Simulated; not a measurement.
Start from `C#CC#[C][AlH2]` and change one atom or group to get `FC#[C][AlH2]`.

PBE0-D4/def2-TZVP geometries, multiplicity 1.

```csv
property,`C#CC#[C][AlH2]`
HOMO energy (PBE0/def2-TZVPP) / eV,-7.51
LUMO energy (ωB97M-V/def2-TZVPP) / eV,-0.50
HOMO energy (B3LYP/def2-TZVPP) / eV,-7.28
HOMO energy (PBE/def2-TZVPP) / eV,-6.45
size of the dipole moment (B3LYP/def2-TZVPP) / D,0.64
LUMO energy (PBE0/def2-TZVPP) / eV,-2.23
```

**Question.** What does the change do to each property? (Estimate.)

**Answer.** Computed: 
```csv
property,`FC#[C][AlH2]`,shift
HOMO energy (PBE0/def2-TZVPP) / eV,-7.95,-0.44
LUMO energy (ωB97M-V/def2-TZVPP) / eV,-0.12,0.38
HOMO energy (B3LYP/def2-TZVPP) / eV,-7.73,-0.45
HOMO energy (PBE/def2-TZVPP) / eV,-6.69,-0.24
size of the dipole moment (B3LYP/def2-TZVPP) / D,0.17,-0.47
LUMO energy (PBE0/def2-TZVPP) / eV,-1.77,0.46
```

With PBE0 the HOMO falls by 0.44 eV and the LUMO rises by 0.46 eV, so the gap widens by about 0.90 eV. PBE moves the HOMO by -0.24 eV and ωB97M-V by -0.60 eV. The zero-point energy changes by -44.3 kJ/mol with -6 modes. Dipoles are sizes alone; their direction can turn.

B3LYP here is the variant with VWN-RPA as its local correlation; programs differ in this.

Wall-clock times of runs on species here (6 to 8 atoms): PBE0-D4/def2-TZVPP single point (2 runs), 1.8 to 4.7 s each; PBE0-D4/def2-TZVP vibrational analysis (2 runs), 56 s to 3.7 min each. They ran on 2 threads of Arm Neoverse N1 or Arm Neoverse V1. The hosts were shared, so the times are rough. The program was a development build.
